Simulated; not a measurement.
Two members of one family (Oligo(thiophene), donor-acceptor), computed with an electronic-structure code in the gas phase. Binding counts from free atoms in the multiplicity of their measured ground term, without zero-point energy. The structures are stationary points that may keep the symmetry of their start.

First: CN(C)c1ccc(-c2ccc(-c3ccc(-c4ccc(C#N)s4)s3)s2)s1 (singlet, charge 0, PBE-D4/def2-SVP geometry).

```xyz
39

C    -2.412   -4.985   -4.783
N    -1.812   -3.730   -5.191
C    -1.285   -3.593   -6.534
C    -1.375   -2.847   -4.236
C    -0.579   -1.707   -4.399
C    -0.370   -1.010   -3.184
C    -0.971   -1.594   -2.072
C    -0.971   -1.181   -0.696
C    -1.682   -1.707    0.390
C    -1.431   -1.040    1.609
C    -0.524    0.017    1.493
C    -0.052    0.907    2.519
C    -0.487    1.015    3.847
C     0.204    1.998    4.587
C     1.181    2.672    3.850
C     2.069    3.728    4.261
C     3.045    4.399    3.511
C     3.738    5.387    4.243
C     3.305    5.490    5.566
C     3.767    6.363    6.577
N     4.148    7.088    7.423
S     2.021    4.341    5.899
S     1.238    2.051    2.210
S     0.022    0.165   -0.170
S    -1.824   -3.065   -2.550
H    -3.206   -4.802   -4.028
H    -2.886   -5.470   -5.657
H    -1.676   -5.698   -4.337
H    -1.817   -4.288   -7.209
H    -1.448   -2.560   -6.910
H    -0.191   -3.809   -6.593
H    -0.165   -1.388   -5.363
H     0.217   -0.082   -3.111
H    -2.374   -2.555    0.286
H    -1.895   -1.321    2.565
H    -1.297    0.396    4.257
H    -0.004    2.227    5.641
H     3.241    4.168    2.455
H     4.538    6.020    3.836
```

```json
{"level": "PBE-D4/def2-SVP", "HOMO (eV)": "-4.31", "LUMO (eV)": "-2.85", "gap (eV)": "1.46", "binding per atom (eV)": "5.26"}
{"level": "PBE0-D4/def2-SVP", "HOMO (eV)": "-5.09", "LUMO (eV)": "-2.39", "gap (eV)": "2.70", "binding per atom (eV)": "5.12"}
```

Second: CN(C)c1ccc(-c2ccc(-c3ccc(-c4ccc(-c5ccc(-c6ccc(C#N)s6)s5)s4)s3)s2)s1 (singlet, charge 0, PBE-D4/def2-SVP geometry).

```xyz
53

C    -8.290   -3.683   -6.250
N    -8.094   -4.200   -4.911
C    -8.664   -5.486   -4.560
C    -7.057   -3.727   -4.145
C    -6.545   -4.245   -2.949
C    -5.499   -3.450   -2.416
C    -5.171   -2.336   -3.184
C    -4.169   -1.329   -2.970
C    -3.926   -0.151   -3.686
C    -2.841    0.604   -3.187
C    -2.224    0.029   -2.073
C    -1.103    0.521   -1.319
C    -0.386    1.711   -1.501
C     0.670    1.878   -0.581
C     0.795    0.826    0.333
C     1.741    0.650    1.397
C     1.852   -0.396    2.321
C     2.917   -0.237    3.233
C     3.654    0.936    3.033
C     4.795    1.407    3.771
C     5.438    0.802    4.859
C     6.536    1.542    5.344
C     6.767    2.731    4.646
C     7.783    3.729    4.850
C     8.023    4.900    4.120
C     9.115    5.653    4.604
C     9.729    5.069    5.715
C    10.840    5.539    6.450
N    11.765    5.929    7.066
S     8.935    3.571    6.157
S     5.583    2.918    3.365
S     2.995    1.842    1.684
S    -0.436   -0.388    0.024
S    -3.016   -1.483   -1.658
S    -6.193   -2.272   -4.622
H    -9.282   -3.999   -6.626
H    -8.274   -2.573   -6.236
H    -7.511   -4.027   -6.973
H    -9.580   -5.655   -5.157
H    -7.963   -6.336   -4.741
H    -8.949   -5.502   -3.488
H    -6.913   -5.162   -2.476
H    -4.981   -3.685   -1.476
H    -4.535    0.150   -4.550
H    -2.509    1.555   -3.624
H    -0.634    2.436   -2.286
H     1.340    2.750   -0.570
H     1.165   -1.254    2.325
H     3.154   -0.959    4.026
H     5.112   -0.157    5.282
H     7.162    1.222    6.188
H     7.414    5.191    3.254
H     9.463    6.599    4.169
```

Q: What does the change do? Estimate second minus first.

A: 
```json
{"level": "PBE-D4/def2-SVP", "Δ HOMO (eV)": "0.11", "Δ LUMO (eV)": "-0.18", "Δ gap (eV)": "-0.28", "Δ binding per atom (eV)": "0.09"}
{"level": "PBE0-D4/def2-SVP", "Δ HOMO (eV)": "0.15", "Δ LUMO (eV)": "-0.21", "Δ gap (eV)": "-0.36", "Δ binding per atom (eV)": "0.09"}
```

Run times: 13 timed runs behind this (inputs of 39 to 53 atoms) took 4.4 to 73 s of wall time each (median 9.5 s), on one NVIDIA H100 GPU, with 2 threads of AMD EPYC 7R13. For example: PBE-D4/def2-SVP single point (5 runs), 5.5 to 8 s each; PBE0-D4/def2-SVP single point (5 runs), 4.4 to 15 s each; PBE-D4/def2-SVP relaxation (2 runs), 29 to 73 s each. Launch command of the longest: `dft run in.yaml --threads 2 --pin off --events-out ev --progress --plain --max-ram 32768MiB --backend cuda --devices 0, --max-vram 18GiB`. Each time covers all that its run computed. The hosts and some GPUs were shared, so the times are rough. The program was a development build.
